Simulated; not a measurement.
Species: C3H5N, charge 0, singlet. C3H5N (SMILES CCC#N).
B3LYP-D3(BJ)/def2-TZVP minimum from the program:
```
C
H 1 1.0924
H 1 1.0924 2 106.81
C 1 1.4594 2 108.09 3 116.10
N 4 1.1499 3 150.56 1 178.16
C 1 1.5338 2 110.59 3 -120.39
H 6 1.0896 1 110.87 2 178.94
H 6 1.0896 7 108.22 1 -121.79
H 6 1.0899 7 108.52 8 -117.58
```

Total energies in hartree. UHF or UKS for unpaired electrons; spin-orbit terms are left out. Correlated methods leave the cores frozen. No relativity. For partners of very few electrons the exact lower level stands in for a higher one.

```csv
species,HF/cc-pVTZ,CCSD(T)/cc-pVTZ,HF/cc-pVQZ,CCSD(T)/cc-pVQZ,CCSD(T)/cc-pVDZ,CCSDT(Q)/cc-pVDZ
"1: C3H5N (propanenitrile, SMILES CCC#N)",-171.02194,-171.76656,-171.03326,-171.81619,-171.59545,-171.59796
2: C (triplet),-37.69157,-37.78076,-37.69331,-37.78654,-37.76038,-37.76071
3: N (quartet),-54.40069,-54.51471,-54.40372,-54.52482,-54.47850,-54.47866
4: H (doublet),-0.49981,-0.49981,-0.49995,-0.49995,-0.49928,-0.49928
```

Problem. Work out the atomisation energy (electronic, to ground-state atoms) in kcal/mol: take Hartree-Fock from cc-pVQZ, extrapolate the CCSD(T) correlation energy as X^-3 (X = 3, 4), and add CCSDT(Q) - CCSD(T) in cc-pVDZ. 1 hartree = 627.51 kcal/mol.

Solution. 
Species 1: correlation (64·(-0.78293) - 27·(-0.74462))/37 = -0.81089; step -0.00251; E1 = -171.03326 + (-0.81089) + (-0.00251) = -171.84666
Species 2: correlation (64·(-0.09323) - 27·(-0.08919))/37 = -0.09618; step -0.00033; E2 = -37.69331 + (-0.09618) + (-0.00033) = -37.78982
Species 3: correlation (64·(-0.12110) - 27·(-0.11402))/37 = -0.12627; step -0.00016; E3 = -54.40372 + (-0.12627) + (-0.00016) = -54.53015
Species 4: correlation (64·(0.00000) - 27·(0.00000))/37 = 0.00000; step +0.00000; E4 = -0.49995 + (0.00000) + (+0.00000) = -0.49995
-1·E1 +3·E2 +1·E3 +5·E4 = 1.44730 hartree = 908.2 kcal/mol.
